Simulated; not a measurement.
Values are calculated unless marked as measured or tabulated.
Problem. Code: a radial shooting solver on a logarithmic mesh with Libxc functionals. Model: scalar-relativistic Kohn-Sham, r2SCAN, spin-polarised, spherical densities, finite nucleus; open shells are filled with parallel spins first (spin-orbit coupling, left out, can overturn this in heavy ions); meta-GGA in the generalised Kohn-Sham scheme; Fermi nuclear charge, rms radius of each element as measured or else 0.836 A^(1/3) + 0.57 fm. Each species is in its NIST ground configuration. Rank Hg, Au, Os, At, Ir, Bi, Po, Tl, Re, Pt, Ta, Hf, Rn, W, Pb by mean radius of the outermost orbital (bohr), largest first.

Solution. Tl 3.72, Hf 3.63, Ta 3.53, W 3.45, Re 3.38, Pb 3.28, Os 3.16, Ir 3.00, Bi 2.98, Pt 2.86, Po 2.85, Au 2.81, Hg 2.67, At 2.63, Rn 2.47.

Timing: 30 timed runs behind this took 0.23 to 0.58 s of wall time each (median 0.33 s), on one thread (processor not recorded).
